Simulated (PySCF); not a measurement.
Unrelated species, one level of theory. The calculation used PySCF 2.14.0, density-fitted response routines, TDDFT CAM-B3LYP/def2-SVPD, vertical, gas phase, core orbitals frozen in the response. Geometries: PBE0-D3(BJ)/def2-SVP; one conformer of each isolated species. Triplets are in the Tamm–Dancoff approximation.

Question: Rank by computed S1–T1 gap, lowest first.
A. `C=C/C=C\CO`
B. `BCC1c2ccccc21`
C. `BC12C=CC(C=C1)C=C2`
D. `[OH][Cu]<-[n]1ccccc1`
E. `NCCCO`
F. `C#C/C=C\CBC#CC`
G. `ClB(Cl)[C@@H]1CS1`
H. `C1=COCCC1`

Answer: D (0.16 eV), E (0.29 eV), G (0.50 eV), F (0.63 eV), C (0.79 eV), B (1.17 eV), H (1.81 eV), A (2.56 eV).

| SMILES | S1−T1 (eV) | S1 (eV) | T1 (eV) | S1 mainly | T1 mainly | f(S1) |
| --- | --- | --- | --- | --- | --- | --- |
| [OH][Cu]<-[n]1ccccc1 | 0.16 | 3.46 | 3.31 | H-1→L (92%) | H→L (80%) | 0.001 |
| NCCCO | 0.29 | 6.55 | 6.26 | H→L (58%) | H→L (53%) | 0.010 |
| ClB(Cl)[C@@H]1CS1 | 0.50 | 4.16 | 3.66 | H→L (89%) | H→L (88%) | 0.018 |
| C#C/C=C\CBC#CC | 0.63 | 4.03 | 3.40 | H-1→L (73%) | H→L+1 (90%) | 0.000 |
| BC12C=CC(C=C1)C=C2 | 0.79 | 4.33 | 3.54 | H→L (98%) | H→L+1 (76%) | 0.000 |
| BCC1c2ccccc21 | 1.17 | 5.21 | 4.04 | H→L+1 (42%) | H→L+2 (49%) | 0.065 |
| C1=COCCC1 | 1.81 | 6.00 | 4.19 | H→L (87%) | H→L+1 (49%) | 0.023 |
| C=C/C=C\CO | 2.56 | 5.68 | 3.12 | H→L (96%) | H→L (92%) | 0.727 |

H and L stand for HOMO and LUMO. For `[OH][Cu]<-[n]1ccccc1`, `C#C/C=C\CBC#CC`, `BC12C=CC(C=C1)C=C2`, `BCC1c2ccccc21` and `C1=COCCC1` the leading configurations of S1 and T1 differ. Singlets come from full response and triplets from the Tamm–Dancoff approximation.

Timing: 8 timed runs behind this (TDDFT CAM-B3LYP/def2-SVPD; inputs of 9 to 18 atoms) took 47 s to 9.1 min of wall time each (median 2.4 min), on one thread of various Arm Neoverse and Intel Xeon processors (where recorded). Some hosts were shared, so the times are rough.
